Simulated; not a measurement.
Isolated molecules relaxed with PBE0-D4/def2-TZVP; ΔE leaves out vibrations. CCSD(T)/CBS adds triple-zeta CCSD(T) − MP2 to the extrapolated MP2 energy (def2 sets, frozen cores). This one scheme is used for every species. DFT in def2-TZVPP. B3LYP here is the variant with VWN-RPA as its local correlation; programs differ in this. HSE06 is defined as in plane-wave codes. Elements past krypton have def2 core potentials. For Te outer-core shells are correlated without core-valence functions, which leaves a few kJ/mol of doubt a bond. Scalar relativity is left out up to krypton.

Consider the formal exchange of groups at a Te–Zn bond: `[CH3][Zn][TeH]` + BH₃ → `B[TeH]` + `[CH3][ZnH]`.

```
       level  ΔE (kJ/mol)  difference from CCSD(T)/CBS
      PBE-D4         25.9                        -22.0
     PBE0-D4         38.2                         -9.7
    B3LYP-D4         42.0                         -5.9
    HSE06-D4         38.5                         -9.4
     ωB97M-V         43.7                         -4.2
      B2PLYP         43.2                         -4.7
        BLYP         34.6                        -13.3
       B3LYP         42.6                         -5.3
       HSE06         38.4                         -9.5
HF/CBS(def2)         76.4                         28.5
 CCSD(T)/CBS         47.9                            0
```

Largest T1 diagnostic among the species: 0.015.

Leaving LDA and LC-ωPBE aside and taking each functional with its dispersion term where it has one, the values, not all of them listed here, spread over 34.3 kJ/mol, from B97M-V to BHLYP-D4. LDA lies −11.6 kJ/mol from PBE without D4. From BLYP to BHLYP (50 % exact exchange), in def2-TZVPP and without D4, ΔE moves by +20.5 kJ/mol. In def2-TZVPP, CCSD(T) changes the Hartree–Fock value by −39.3 kJ/mol (the triples alone add −5.9 kJ/mol) and MP2 by −33.8 kJ/mol.

Wall times of runs on species here (4 to 7 atoms): HSE06-D4/def2-TZVPP single point, 0.45 s on 2 threads; PBE-D4/def2-TZVPP single point (4 runs), 0.65 to 1.6 s each on 2 to 4 threads; LC-wPBE/def2-TZVPP single point (3 runs), 0.9 to 1.6 s each on 2 to 4 threads; B97M-V/def2-TZVPP single point (4 runs), 1.1 to 5.5 s each on 2 to 4 threads; PBE0-D4/def2-TZVP relaxation (4 runs), 2 to 11 s each on 2 to 4 threads; PBE0-D4/def2-TZVP vibrational analysis (4 runs), 3.5 to 60 s each on 2 to 4 threads. They ran on Arm Neoverse V1 or Arm Neoverse V2 (where recorded). Some hosts were shared, and the program was a development build.
